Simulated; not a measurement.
Reactions of C2H6O2Si, SMILES `CO[Si]OC`.

Isolated molecules relaxed with PBE0-D4/def2-TZVP; ΔE leaves out vibrations. CCSD(T)/CBS adds triple-zeta CCSD(T) − MP2 to the extrapolated MP2 energy (def2 sets, frozen cores). Functionals use def2-TZVPP. B3LYP here is the variant with VWN-RPA as its local correlation; programs differ in this. Elements past krypton have def2 core potentials. For Br, Ge, Se, Zr outer-core shells are correlated without core-valence functions, which leaves a few kJ/mol of doubt a bond. Scalar relativity is left out up to krypton. One conformer a species, not always the lowest.

```
                                                                         reaction  B3LYP-D4 (kJ/mol)  CCSD/CBS(def2) (kJ/mol)
    `CO[Si]OC` + `[CH3][GeH]([NH2])[F]` → `CO[SiH]` + `C[O][Ge]([CH3])([NH2])[F]`                105                       98
`CO[Si]OC` + `[CH3][Zr]([NH2])([OH])[F]` → `CO[Si]C` + `C[O][Zr]([NH2])([OH])[F]`                -29                      -31
                `CO[Si]OC` + `C[SiH](F)[GeH3]` → `CO[SiH]` + `CO[Si](C)(F)[GeH3]`                 34                       29
                                    `CO[Si]OC` + `NB(F)F` → `CNB(F)F` + `CO[Si]O`                -26                      -35
                           `CO[Si]OC` + `[SiH3][SeH]` → `C[Se][SiH3]` + `CO[Si]O`                -53                      -62
                              `CO[Si]OC` + `BN[SiH3]` → `BN(C)[SiH3]` + `CO[Si]O`                -26                      -35
                              `CO[Si]OC` + `COB(Br)Br` → `CO[Si]Br` + `COB(Br)OC`                -73                      -72
                                                      `CO[Si]OC` → `[SiH3]OC1CO1`                157                      146
                                `CO[Si]OC` + `CC[SiH3]` → `CC[Si]OC` + `CO[SiH3]`                 67                       62
                      `CO[Si]OC` + `CCB(O)O[SiH3]` → `CC[Si]OC` + `COB(O)O[SiH3]`                 49                       45
```

Problem. Give the CCSD(T)/CBS values in the same order. (Estimate.)

Solution. The calculation gave: 99, -31, 30, -35, -64, -36, -70, 144, 62, 45 kJ/mol.

Largest T1 diagnostic: 0.016, for `C[O][Zr]([NH2])([OH])[F]`.

Wall-clock times of runs on species here (6 to 15 atoms): PBE0-D4/def2-TZVPP single point (25 runs), 1 to 22 s each on 2 to 4 threads, plus one NVIDIA H100 GPU for 6 of the runs; PBE0-D4/def2-TZVP vibrational analysis (20 runs), 32 s to 4.8 min each on 2 to 4 threads, plus one NVIDIA H100 GPU for 2 of the runs. They ran on various AMD EPYC, Arm Neoverse and Intel Xeon processors (where recorded). Some hosts and some GPUs were shared, so the times are rough. The program was a development build.
